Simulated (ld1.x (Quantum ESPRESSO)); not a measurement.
## At: one change to a TM potential, before and after

ld1.x (Quantum ESPRESSO) 7.5 input, shortened:

```
&input
   title='At', zed=85., rel=2, dft='REVPBE', iswitch=3,
   config='[Xe] 4f14 5d10 6s2 6p5 6d-2', rel_dist='average'
 /
 &inputp
   pseudotype=2, tm=.true., lloc=-1, rcloc=2.35,
   nlcc=.false.
 /
3
6S  1  0   2.00   0.00  1.80  1.80  0.0
6P  2  1   5.00   0.00  2.30  2.30  0.0
6D  3  2  -2.00   0.30  2.35  2.35  0.0
 &test
   configts(1)='6s2 6p5'
 /
```

Open shells are filled in proportion to 2j + 1 (rel_dist='average').

Change: wave 6s (bound): rc 1.80 bohr becomes 6s (bound): rc 2.26 bohr.

Cutoffs: the cutoffs (Ry, on a coarse ladder) from which the occupation-weighted sum of valence levels, in a spherical-Bessel basis at the reference potential, stays within 10 and 1 mRy of its value at 400 Ry; they do not see the model core or the augmentation charge, which bear on the density cutoff. Errors are all-electron minus pseudo energies relative to the spin-unpolarised reference configuration.

**Question.** How do hardness, ghosts and transferability respond?

**Answer.** The potential gets softer (30 Ry and 55 Ry → 25 Ry and 45 Ry); of the 7 tests that both files solve, the error grows in 0 and shrinks in 6 by more than 15 % and 0.3 meV (median size 6.4 → 2.0 meV); neither file shows a bound ghost. A larger radius leaves more room for a smooth pseudo-wave, so fewer plane waves are needed. That the errors move this way runs against the usual rule that smaller radii transfer better.

```csv
quantity,base,changed
"cutoff, loose",30 Ry,25 Ry
"cutoff, tight",55 Ry,45 Ry
loose cutoff by channel (10 mRy a level),"s 25 Ry, p 15 Ry","s 15 Ry, p 15 Ry"
bound ghosts,none,none
"error for 6s2 6p4, meV [ΔE 10.64 eV]",-3.0,-2.0
"error for 6s2 6p3, meV [ΔE 29.52 eV]",-22,-16
"error for 6s2 6p2, meV [ΔE 57.33 eV]",-74,-52
"error for 6s2 6p4.5, meV [ΔE 4.35 eV]",-0.6,-0.4
"error for 6s1 6p5, meV [ΔE 23.81 eV]",+6.4,+0.1
"error for 6s1 6p6, meV [ΔE 12.49 eV]",+2.9,+0.5
"error for 6s2 6p1, meV [ΔE 94.63 eV]",-165,-109
s: phases at 2.56 bohr within 0.05 rad from the reference energy up to (Ry; the scan ends near 5),1.7,1.1
p1/2: phases at 2.56 bohr within 0.05 rad from the reference energy up to (Ry; the scan ends near 5),2.5,2.5
p3/2: phases at 2.56 bohr within 0.05 rad from the reference energy up to (Ry; the scan ends near 5),2.2,2.2
d3/2: phases at 2.56 bohr within 0.05 rad from the reference energy up to (Ry; the scan ends near 5),0.8,0.8
d5/2: phases at 2.56 bohr within 0.05 rad from the reference energy up to (Ry; the scan ends near 5),0.8,0.8
```

Time and hardware: of two timed runs behind this, the shorter took 3.7 s of wall time and the longer 3.8 s, on one thread (processor not recorded).
